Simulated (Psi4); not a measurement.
C$_{2}$H$_{7}$S (SMILES CC[SH2+]), charge +1, singlet, at a GFN2-xTB geometry.

Here is a job for Psi4.
```
memory 2 GB

molecule {
1 1
C    -1.39687184    0.83554816   -0.41512115
C    -0.64617244   -0.47232902   -0.36364883
S     1.03921045   -0.29895051    0.37330792
H    -1.56034075    1.25061175    0.57694656
H    -0.88922469    1.57243792   -1.03357573
H    -2.37373727    0.65209273   -0.85884729
H    -1.15365990   -1.21533529    0.25229539
H    -0.48347414   -0.89395523   -1.35599440
H     1.41579051    0.79650901   -0.32877442
H     0.67554476    0.44153247    1.44764304
}

set {
  basis sto-3g
  scf_type pk
  puream true
  d_convergence 1e-8
  dft_radial_points 99
  dft_spherical_points 590
}

energy('pbe0')
print_variables()
```

Problem. Predict the total energy from PBE0/STO-3G (Psi4).

Solution. -472.8183 Eh

Problem. Predict the nuclear repulsion energy from PBE0/STO-3G.

Solution. 116.9257 Eh

Problem. What number of basis functions does PBE0/STO-3G give?

Solution. 26
